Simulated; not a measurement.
Basis-set extrapolation for `C=C[SiH](Cl)S[SiH2]Cl` (PBE0-D4/def2-TZVP geometry, frozen core). Multiplicity 1, RHF reference.

```tsv
	def2-TZVPP	def2-QZVPP
HF	-1973.868930	-1973.926753
MP2 correlation	-1.114371	-1.210280
CCSD(T) correlation	-1.252242	not run
```

Energies in hartree. Use E(X) = E(∞) + A·exp(−7.88·√X) for Hartree–Fock and E(X) = E(∞) + B·X^(−2.97) for correlation, with X = 3 and 4, and add CCSD(T) minus MP2 of the smaller set to the MP2 limit.

Q: What is the CCSD(T) energy at the basis-set limit?

A: HF limit: -1973.926753 + (-0.057823) × 0.13774 = -1973.93472. MP2 limit: -1.210280 + (-0.095909) × 0.74074 = -1.28132. Higher-order term: -1.252242 − (-1.114371) = -0.13787. Total: -1975.35391 hartree, 6.33 eV below CCSD(T)/def2-TZVPP.

Wall time of a run on this molecule: PBE0-D4/def2-TZVP relaxation, 27 s. It ran on one NVIDIA H100 GPU, with 2 threads of AMD EPYC 7R13. Shared host and GPU; development build.
